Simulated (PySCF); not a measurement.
Ga(H)(OH)2(OH2) (GaH₅O₃), SMILES O.[OH][GaH][OH] (of its parts, which are bonded in the computed structure), neutral, multiplicity 1. Atoms are numbered in the order given.

```xyz
9

Ga     0.3118     0.3660     0.0000
H      1.7438     0.9819     0.0000
O     -0.7261     0.2313     1.4834
H     -0.4451     0.7337     2.2521
O     -0.7261     0.2313    -1.4834
H     -0.4451     0.7337    -2.2521
O      0.2283    -1.7470     0.0000
H     -0.3641    -1.7592    -0.7748
H     -0.3641    -1.7592     0.7748
```
Charge 0, spin multiplicity 1.

The structure is a stationary point at PBE0-D3(BJ)/def2-SVP. The structure was generated by enumeration; whether it is a known compound was not checked. One conformer was computed; it need not be the lowest.

These are B3LYP/def2-TZVP run with PySCF values and carry that method's errors.

Symmetry labels are those of the subgroup Cs that the program uses (full group Cs).

Computed valence orbital energies around the gap with their symmetry:
```csv
orbital,symmetry,energy (eV)
HOMO−7,A',-12.63
HOMO−6,A",-11.97
HOMO−5,A',-10.87
HOMO−4,A',-10.43
HOMO−3,A",-8.97
HOMO−2,A',-8.53
HOMO−1,A",-7.97
HOMO,A',-7.97
LUMO,A',-0.08
LUMO+1,A',0.35
LUMO+2,A",0.68
LUMO+3,A',1.90
```
